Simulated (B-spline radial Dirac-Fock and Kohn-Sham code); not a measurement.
Form factor and incoherent scattering function of Ir²²⁺

System: iridium as Ir²²⁺ in the configuration [Kr] 4d10 4f9.

Level of theory: Dirac-Fock orbitals of the configuration average with a finite nucleus; a radial B-spline solver. f₀ is the Fourier transform of the spherical electron density, S the Waller-Hartree incoherent function, and s = sin θ/λ.

```tsv
s (Å⁻¹)	f₀	S
0	55.000	0.000
0.05	54.872	0.096
0.06	54.816	0.138
0.07	54.750	0.188
0.09	54.587	0.310
0.11	54.386	0.461
0.13	54.145	0.640
0.16	53.713	0.960
0.19	53.199	1.339
0.23	52.392	1.927
0.28	51.205	2.780
0.34	49.550	3.946
0.41	47.359	5.451
0.5	44.252	7.521
0.61	40.232	10.109
0.73	35.866	12.859
0.89	30.520	16.268
1.08	25.321	19.899
1.3	20.985	23.631
1.58	17.515	27.797
1.91	15.035	31.920
2.31	12.788	35.814
2.8	10.295	39.290
```

f₀ starts at the number of electrons, 55, and has fallen to half at s ≈ 1.00 Å⁻¹. The sum of ⟨r²⟩ over the electrons is 6.951 bohr².

Values without a named source are computed, but for edge energies of neutral atoms, which are taken from tables.
